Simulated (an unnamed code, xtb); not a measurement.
**Relative energy of two structures of FGeH3Zn**

Structure a: a singlet given by its coordinates. Structure b: `[F][Zn][GeH3]`, a singlet. Both are isolated molecules in the gas phase, relaxed with PBE0-D3(BJ)/pcseg-1.

a (Å):

```xyz
6

F     1.5292   -0.7857    0.5891
Ge    0.4279   -1.6760   -0.7493
Zn    0.0927    0.6776    0.1926
H     0.4529   -0.1675   -1.5086
H    -0.1516    2.1005    0.7287
H    -0.8531   -1.0072    0.1250
```

Close contacts (Å): F1–Ge2 1.95, F1–Zn3 2.09, Ge2–Zn3 2.56, Ge2–H4 1.69, Ge2–H6 1.69, Zn3–H4 1.93, Zn3–H5 1.54, Zn3–H6 1.93.

b (Å):

```xyz
6

F    -4.0814    0.6367   -1.9188
Ge   -0.1672   -0.3198   -0.9615
Zn   -2.4091    0.2274   -1.5097
H     0.6110   -0.7738   -2.2083
H    -0.1128   -1.4600    0.0695
H     0.5664    0.8927   -0.3632
```

Task: Estimate E(b) − E(a) at the level CCSD(T)/def2-TZVP.

Result: Calculated at CCSD(T)/def2-TZVP: E(b) − E(a) = −23.5 kcal/mol, so structure b lies lower.

Level by level:

| level | geometry | E(b) − E(a) (kcal/mol) | departure from the last row (kcal/mol) | job, with rough time for the two |
| --- | --- | --- | --- | --- |
| PBE0-D3(BJ)/pcseg-1 | PBE0-D3(BJ)/pcseg-1 | −19.8 | +3.8 | optimisation, 57 s |
| HF/def2-TZVP | PBE0-D3(BJ)/pcseg-1 | −25.2 | −1.7 | part of the CCSD(T) run |
| MP2/def2-TZVP | PBE0-D3(BJ)/pcseg-1 | −26.9 | −3.3 | part of the CCSD(T) run |
| CCSD(T)/def2-TZVP | PBE0-D3(BJ)/pcseg-1 | −23.5 |  | single point, 3.3 min |

The levels shown agree on the order. The largest departure from CCSD(T)/def2-TZVP is that of PBE0-D3(BJ)/pcseg-1, 3.8 kcal/mol. Levels run at GFN2-xTB geometries aren't shown.

With harmonic frequencies from PBE0-D3(BJ)/pcseg-1 (ideal gas, rigid rotor, one conformer each, 600 K, 1 atm): on the last row, ΔE + ΔZPE = −22.1, ΔH = −21.9, ΔG = −21.2 kcal/mol.

The correlated steps freeze 15 core orbitals; the filled d shell of Ge is correlated; the last core shell of Zn is correlated, in a basis made for valence electrons. Codes used: unnamed code; the last row on 1 thread of Arm Neoverse V2 on a shared host.

Run times: on one thread of Arm Neoverse V2. The machines were shared with other jobs. The unnamed code was a development build.
